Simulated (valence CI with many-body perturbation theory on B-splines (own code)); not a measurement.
Lr⁷⁰⁺: calculated level list

Computed by relativistic CI+MBPT: five valence electrons over a frozen Dirac-Fock core [Ar] 3d10, radial functions for each j: 9 s, 9 p, 8 d, 6 f, 3 g, 1 h, with the one-electron correlation potential Σ1, the two-electron term Σ2, the three-electron term Σ3, Breit, model QED; selected CI, second order for the rest (own B-spline code, finite nucleus).

No measured spectrum was set against this ion. As an estimate, large intervals hold to a few tenths of a per cent, small ones and those within an open d or f shell to about a per cent. Among the levels kept, up to 550 cm⁻¹ of a level comes from second order outside the variational space, and about a tenth of that is noise between levels of different J, which matters for small intervals.

Levels 46 to 60 of 60, with energies above the lowest level, (4s^2 4p1/2^2 4p3/2) J=3/2. "Leading %" is the weight of the configuration and term that name the level; weights of strongly mixed levels are sums over their largest components and can fall short. In the jj column 3d3/2^4 stands for four electrons in 3d with j = 3/2.

```tsv
No.	Configuration	Term	J	E (eV)	Leading %	Leading jj	Second component	g
46	4s2 4p 4d2	4G°	7/2	1215.6	45	4s^2 4p1/2 4d3/2 4d5/2 (86 %)	13 % 4s2 4p 4d2 2G°	1.005
47	4s2 4p 4d2	2D°	5/2	1218.4	22	4s^2 4p1/2 4d3/2 4d5/2 (88 %)	18 % 4s2 4p 4d2 4F°	1.034
48	4s2 4p 4d2	2H°	9/2	1219.4	45	4s^2 4p1/2 4d3/2 4d5/2 (78 %)	24 % 4s2 4p 4d2 2G°	0.994
49	4s2 4p 4d2	4D°	3/2	1223.3	40	4s^2 4p1/2 4d3/2 4d5/2 (95 %)	18 % 4s2 4p 4d2 2D°	1.131
50	4s2 4p 4d2	4P°	1/2	1225.7	49	4s^2 4p1/2 4d3/2 4d5/2 (98 %)	27 % 4s2 4p 4d2 4D°	1.777
51	4s2 4p2 4f	4G°	5/2	1241.7	38	4s^2 4p1/2 4p3/2 4f5/2 (83 %)	24 % 4s2 4p2 4f 2D°	0.941
52	4s2 4p2 4f	4G°	7/2	1241.8	40	4s^2 4p1/2 4p3/2 4f5/2 (75 %)	31 % 4s2 4p2 4f 2G°	0.971
53	4s2 4p2 4f	2G°	7/2	1242.9	33	4s^2 4p1/2 4p3/2 4f5/2 (59 %)	15 % 4s2 4p 4d2 2F°	1.043
54	4s2 4p2 4f	4F°	3/2	1244.6	70	4s^2 4p1/2 4p3/2 4f5/2 (96 %)	14 % 4s2 4p2 4f 2D°	0.566
55	4s2 4p2 4f	2F°	5/2	1245.4	30	4s^2 4p1/2 4p3/2 4f5/2 (53 %)	10 % 4s2 4p2 4f 4F°	1.010
56	4s2 4p2 4f	2D°	3/2	1255.7	20	4s^2 4p1/2 4d3/2 4d5/2 (59 %)	17 % 4s2 4p 4d2 2P°	1.151
57	4s2 4p2 4f	2H°	9/2	1257.6	39	4s^2 4p1/2 4p3/2 4f5/2 (73 %)	22 % 4s2 4p2 4f 4G°	1.021
58	4s2 4p2 4f	2F°	5/2	1259.2	27	4s^2 4p1/2 4p3/2 4f5/2 (52 %)	10 % 4s2 4p 4d2 4F°	1.072
59	4s2 4p2 4f	2D°	3/2	1261.3	32	4s^2 4p1/2 4p3/2 4f5/2 (62 %)	19 % 4s2 4p2 4f 4D°	1.115
60	4s2 4p2 4f	2P°	1/2	1261.7	64	4s^2 4p1/2 4p3/2 4f5/2 (99 %)	35 % 4s2 4p2 4f 4D°	0.426
```

Where two levels of one J and parity lie close, their mixing, g and order are uncertain.

Run time: the calculation behind this took 3.9 min on one thread of Arm Neoverse V1. The host was shared with other jobs.
